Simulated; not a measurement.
Na (SMILES [Na+]), charge +1, singlet.

Here is a job for the program.
Input:
```yaml
crystal:
  periodic: [false, false, false]
  atoms:
    - {symbol: Na, position_ang: [0.00000000, 0.00000000, 0.00000000]}
basis:
  gaussian:
    orbitals: 6-31G*
hamiltonian:
  xc: hf
total_charge: 1
```

Task: What does this run give for the number of basis functions, total energy?

Result: 
```
Quantity                         Result
-------------------------  ------------
number of basis functions            19
total energy               -161.6593 Eh
```
